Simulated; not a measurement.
Input:
A basis named .json is the Basis Set Exchange file of that set.

Input:
```yaml
crystal:
  periodic: [false, false, false]
  atoms:
    - {symbol: Si, position_ang: [-0.86502659, -0.33487268, 0.06425886]}
    - {symbol: S, position_ang: [1.03741509, 0.40160843, -0.07706481]}
    - {symbol: H, position_ang: [-1.25636575, -0.95344380, 1.38776091]}
    - {symbol: H, position_ang: [-1.99173224, 0.65087255, -0.15085727]}
    - {symbol: H, position_ang: [-1.24017115, -1.43494612, -0.90349071]}
basis:
  gaussian:
    orbitals: def2-QZVPP.json
hamiltonian:
  xc: {name: PBE0}
total_charge: -1
```

Q: Which total energy does the run end on?

A: -689.34299 Eh (PBE0/def2-QZVPP). The basis has 230 functions.

It need not be the lowest isomer of its formula. Whether it binds its extra electron was not tested at this geometry.
